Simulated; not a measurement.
Reactions of AlH7OSi2, SMILES `[SiH3][O][AlH][SiH3]`.

Isolated molecules relaxed with PBE0-D4/def2-TZVP; ΔE leaves out vibrations. CBS: MP2 limit from def2 TZ/QZ plus the TZ coupled-cluster correction, frozen cores. This one scheme is used for every species. Functionals use def2-TZVPP. For Br, Ga, Ge outer-core shells are correlated without core-valence functions, which leaves a few kJ/mol of doubt a bond. Scalar relativity is left out up to krypton. One conformer a species, not always the lowest. Close contacts that the SMILES don't draw, and that count in the energies: B···O 1.72 Å in `BOC(B)O`; O···B 1.66 Å in `BC(O)O`; H···Al 1.82 Å in `[AlH2][SiH2][O][AlH][SiH3]`.

```csv
reaction,r2SCAN-D4 (kJ/mol),CCSD(T)/CBS(def2) (kJ/mol)
`[SiH3][O][AlH][SiH3]` + `CC[CH](C)[AlH2]` → `C[CH]([AlH2])[AlH][SiH3]` + `CCO[SiH3]`,178,184
`[SiH3][O][AlH][SiH3]` + `C/C=C/CCC` → `C[SiH2][AlH][O][SiH3]` + `C=CCCC`,-26,-26
`[SiH3][O][AlH][SiH3]` + `O[SiH2]S` → `O[SiH2]S[SiH3]` + `[OH][AlH][SiH3]`,42,45
`[SiH3][O][AlH][SiH3]` + `BOC(B)O` → `[BH2][Al]([SiH3])[O][SiH3]` + `BC(O)O`,151,151
`[SiH3][O][AlH][SiH3]` + `F[SiH]([AlH2])[GeH3]` → `[AlH2][SiH2][O][AlH][SiH3]` + `F[SiH2][GeH3]`,-60,-43
`[SiH3][O][AlH][SiH3]` + `OBCF` → `[F][AlH][O][SiH3]` + `OBC[SiH3]`,-295,-304
`[SiH3][O][AlH][SiH3]` + `C[O][Ga]([SH])[Br]` → `[SiH3][AlH][Br]` + `C[O][Ga]([SH])[O][SiH3]`,55,52
`[SiH3][O][AlH][SiH3]` + PH₃ → `[SiH3][AlH][PH2]` + silanol,109,112
`[SiH3][O][AlH][SiH3]` + `[OH][GeH]([F])[F]` → `[F][GeH]([F])[O][SiH3]` + `[AlH2][O][SiH3]`,-83,-91
`[SiH3][O][AlH][SiH3]` + `BOC[SiH2]Cl` → `[SiH3]OC[SiH2]Cl` + `[BH2][AlH][O][SiH3]`,109,99
```

Largest T1 diagnostic: 0.015, for `[AlH2][SiH2][O][AlH][SiH3]`.

Wall times of runs on species here (4 to 18 atoms): PBE0-D4/def2-TZVPP single point (31 runs), 0.65 to 15 s each on 2 to 4 threads, plus one NVIDIA H100 GPU for 2 of the runs; PBE0-D4/def2-TZVP vibrational analysis (19 runs), 8.5 s to 5 min each on 2 to 4 threads, plus one NVIDIA H100 GPU for one of the runs. They ran on various AMD EPYC, Arm Neoverse and Intel Xeon processors (where recorded). Some hosts and some GPUs were shared, so the times are rough. The program was a development build.
